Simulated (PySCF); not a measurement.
HBN (SMILES B=[N]), doublet, at a GFN2-xTB geometry. Base run: BLYP/6-31G run with PySCF.

The PySCF input:
```python
from pyscf import gto, scf, dft

mol = gto.Mole()
mol.atom = '''
    B    -0.00000000   -0.00000000   -0.57858715
    N     0.00000000    0.00000000    0.65947657
    H    -0.00000000   -0.00000000   -1.72340024
'''
mol.basis = '6-31g'
mol.spin = 1
mol.verbose = 4
mol.build()

mf = dft.UKS(mol)
mf.xc = 'blyp'
mf.kernel()
```

Each row names what was changed in the base input (with any setting that the change needs).

```tsv
change	ΔE vs base (kcal/mol)	<S^2>	SCF cycles	outcome
base	0.000	0.751	9	converged
charge = 1; multiplicity = 3; reference = restricted open-shell	-	-	50	not converged
charge = 1; multiplicity = 3	274.5	2.002	8	converged
charge = 0; multiplicity = 6	315.9	8.755	14	converged
charge = -1; multiplicity = 1	-56.23	0.000	10	converged
charge = 2; multiplicity = 2; reference = restricted open-shell	-	-	50	not converged
reference = restricted open-shell	-	-	50	not converged
charge = 1; multiplicity = 1	-	-	50	not converged
charge = 2; multiplicity = 2	-	-	50	not converged
charge = 0; multiplicity = 4	143.0	3.756	9	converged
```

Open shells are given as the SCF converged; they aren't shown to be the lowest states, and a large step between rows can be another state.

All states are at the same geometry, so the differences are vertical. Another spin state of an ion may lie lower. Anions depend strongly on diffuse functions, and one that lies above the neutral species isn't bound at this level. A row whose <S^2> is well above S(S+1) is a mixture of spin states.
